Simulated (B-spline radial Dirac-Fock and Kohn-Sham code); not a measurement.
**Auger decay of the 4p3/2 hole in Th⁷⁺**

System: the Th⁷⁺ ion, [Xe] 4f14 5d10 6s2 6p3.

Calculated with a radial atomic solver, using independent-particle rates on relativistic LDA orbitals of the hole state (multipoles up to L = 3, Coulomb Auger matrix elements, transition energies from Dirac-Fock). Kinetic energies are configuration averages from the vacuum level; the two-hole energies are estimated from single-hole states.

```tsv
transition	kinetic energy (eV)	width (meV)	share (%)
N3-N4O4	46.94	177	2.8
N3-N4O5	53.85	277	4.4
N3-N5O4	84.14	1200	19.2
N3-N5O5	91.90	1460	23.3
N3-N5P1	149.6	248	4.0
N3-N5P3	181.0	136	2.2
N3-N7O1	220.0	190	3.0
N3-N7O2	–	157	2.5
N3-N6O3	322.9	513	8.2
N3-N7O3	332.3	625	10.0
```

A dash stands for an energy that rests on an unreliable hole state.

Coster-Kronig rates are the weakest part of this model and often come out 1.5 to 2.5 times too large. The listed channels hold 80 % of the non-radiative rate. Summed by principal shells, of 6.25 eV in all: NNO 79.1 %, NNP 12.1 %, NOO 6.4 %, NNN 1.5 %, NOP 0.9 %.
